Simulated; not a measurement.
# Energy profile

The step: Si₂H₆ ([SiH3][SiH3]) + CH₅N ([CH3][NH2]) → CH₇NSi ([CH3][NH][SiH3]) + SiH₄; bonds formed: Si1–N7, Si2–H6; bonds broken: Si1–Si2, H6–N7 (atoms numbered as in the saddle structure below).

Si1  (-1.219, 0.529, -0.685)
Si2  (0.533, -2.011, -0.694)
H3  (-1.139, 0.262, -2.131)
H4  (-1.919, -0.442, 0.176)
H5  (-1.916, 1.846, -0.504)
H6  (0.892, 0.115, -0.311)
N7  (0.420, 1.066, -0.005)
C8  (0.459, 1.173, 1.462)
H9  (0.505, -2.835, 0.569)
H10  (-0.580, -2.629, -1.500)
H11  (1.767, -2.519, -1.394)
H12  (0.790, 1.900, -0.461)
H13  (1.434, 1.528, 1.791)
H14  (-0.319, 1.847, 1.823)
H15  (0.292, 0.170, 1.862)
(Å)

Electronic energies by CCSD(T) at an estimated basis limit (MP2 extrapolated from triple and quadruple zeta, plus CCSD(T) − MP2 in triple zeta), on PBE0-D4/def2-TZVP structures; CH11NSi2, closed shell; no counterpoise correction. Program: an electronic-structure code. Basis: def2-TZVPP and def2-QZVPP. Cores are frozen in the correlated methods. Extrapolation: Hartree–Fock as exp(−7.88 √X), correlation as X^−2.97.

(1) Give the profile in kJ/mol, counted from the separated reactants. (Judge from chemistry; the value comes from the calculation.)

T1 diagnostic: at most 0.013.

## Answers

(1) By the calculation:
```json
{"point": "separated: Si2H6 (linked as [SiH3][SiH3]; Si1, Si2, H3, H4, H5, H9, H10, H11; singlet) + CH5N (linked as [CH3][NH2]; H6, N7, C8, H12, H13, H14, H15; singlet)", "kJ/mol": "0.0"}
{"point": "start structure", "kJ/mol": "-19.2"}
{"point": "saddle", "kJ/mol": "144.4"}
{"point": "end structure", "kJ/mol": "-54.9"}
{"point": "separated: CH7NSi (linked as [CH3][NH][SiH3]; Si1, H3, H4, H5, N7, C8, H12, H13, H14, H15; singlet) + SiH4 (Si2, H6, H9, H10, H11; singlet)", "kJ/mol": "-42.5"}
```

For scale, one of the runs: CCSD(T)/def2-TZVPP, 300 basis functions, launched by `dft run in.yaml --threads 8 --pin off --events-out ev --progress --plain --max-ram 19148MiB`. Time: 2.4 min of wall clock on 8 CPU threads of an Arm Neoverse V1; the host was shared. Peak host memory: 9.8 GiB.
